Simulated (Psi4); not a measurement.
BrCs, singlet, at a GFN2-xTB geometry (such geometries of metal compounds can be far from the true shape) (core potentials on Cs).

Input for Psi4:
```
memory 2 GB

molecule mol {
0 1
  Cs   -0.000000   -0.000000   -1.192498
  Br    0.000000    0.000000    1.873925
}

set basis def2-svpd
set reference rks

energy('cam-b3lyp')
print_variables()
```

Question: What does this run give for the nuclear repulsion energy, total energy, number of basis functions, dipole moment?

Answer: 
The nuclear repulsion energy comes out as 54.3600 Eh. The total energy is -2594.184936 Ha, the number of basis functions is 68 and the dipole moment is 11.21 D.
